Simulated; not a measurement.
Gas-phase electronic energies from the program, PBE0-D4/def2-TZVP geometries. CCSD(T)/CBS adds triple-zeta CCSD(T) − MP2 to the extrapolated MP2 energy (def2 sets, frozen cores). Functionals use def2-TZVPP. B3LYP here is the variant with VWN-RPA as its local correlation; programs differ in this. Each species was taken in one conformer, which may not be the lowest. Close contacts that the SMILES don't draw, and that count in the energies: S···B 2.35 Å in `CB(C)CS`.

Consider the substitution at a C–B bond: `CB(C)CS` + CH₃NH₂ → `CNCS` + `CBC`.

```tsv
level	ΔE (kJ/mol)	difference from CCSD(T)/CBS
PBE-D4	85.2	3.2
r2SCAN-D4	84.4	2.4
PBE0-D4	83.7	1.7
B3LYP-D4	76.6	-5.4
ωB97X-V	74.0	-8.0
ωB97M-V	80.6	-1.4
B2PLYP	75.4	-6.6
r2SCAN	83.2	1.2
PBE0	79.4	-2.6
CCSD/def2-TZVPP	78.1	-3.9
CCSD(T)/def2-TZVPP	82.6	0.6
HF/def2-QZVPP	52.9	-29.1
MP2/def2-QZVPP	87.8	5.8
SCS-MP2/def2-QZVPP	79.2	-2.8
HF/CBS(def2)	52.8	-29.2
CCSD/CBS(def2)	77.6	-4.4
CCSD(T)/CBS	82.0	0
```

Largest T1 diagnostic among the species: 0.011.

The D4 term adds +7.7 kJ/mol with B3LYP and +4.3 kJ/mol with PBE0; it sums over pairs of atoms, weighted by their polarisabilities, and B3LYP, whose exchange is more repulsive, gets the larger term. In def2-TZVPP, CCSD(T) changes the Hartree–Fock value by +28.9 kJ/mol (the triples alone add +4.5 kJ/mol) and MP2 changes it by +34.7 kJ/mol.

CCSD(T)/CBS has its own doubt, a few kJ/mol and more with outer-core shells, so smaller differences from it don't rank the levels.

Wall-clock times of runs on species here (7 to 14 atoms): PBE-D4/def2-TZVPP single point (4 runs), 1.1 to 2.9 s each; B3LYP-D4/def2-TZVPP single point (4 runs), 1.5 to 5 s each; MP2/def2-QZVPP single point (4 runs), 4.9 to 28 s each; CCSD(T)/def2-TZVPP single point (4 runs), 7 s to 4.9 min each. They ran on 2 to 4 threads of AMD EPYC 7B13 or Arm Neoverse V2 (where recorded). Some hosts were shared, and the program was a development build.
